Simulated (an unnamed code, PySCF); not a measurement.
Reaction (SMILES): CC(C)CCO -> C[C](C)CCO + H atom (the C-H bond at the site shown breaks; other sites are not compared here)
Geometries: B3LYP-D3(BJ)/def2-TZVP minima from the unnamed code, one conformer each, not searched for the lowest. Frequencies are from the unnamed code or PySCF.

Quantity: bond dissociation energy (enthalpy at 298 K, with B3LYP-D3(BJ) rigid-rotor harmonic-oscillator terms), in kcal/mol. Correlated levels leave the core frozen unless marked. UHF or UKS for open shells. Spin-orbit coupling is left out. Non-relativistic. Basis-set limits of correlation are two-point, X^-3; Hartree-Fock from the larger set. The bracket is a focal-point correction in the basis named.

RI-MP2/CBS(cc-pVTZ,cc-pVQZ)+[CCSD(T)-MP2]/cc-pVTZ (unnamed code) gives 97.5 kcal/mol.

Another calculation gave 90.4 kcal/mol. Which level was it?
A) B2PLYP/def2-TZVPD (unnamed code)
B) HSE06/def2-TZVPD (unnamed code)
C) wB97M-V/def2-TZVPD (unnamed code)
D) SVWN5/def2-TZVPD (unnamed code)

B, HSE06/def2-TZVPD (unnamed code). The others give 92.9 (B2PLYP), 101.3 (SVWN5), 95.5 (wB97M-V) kcal/mol.
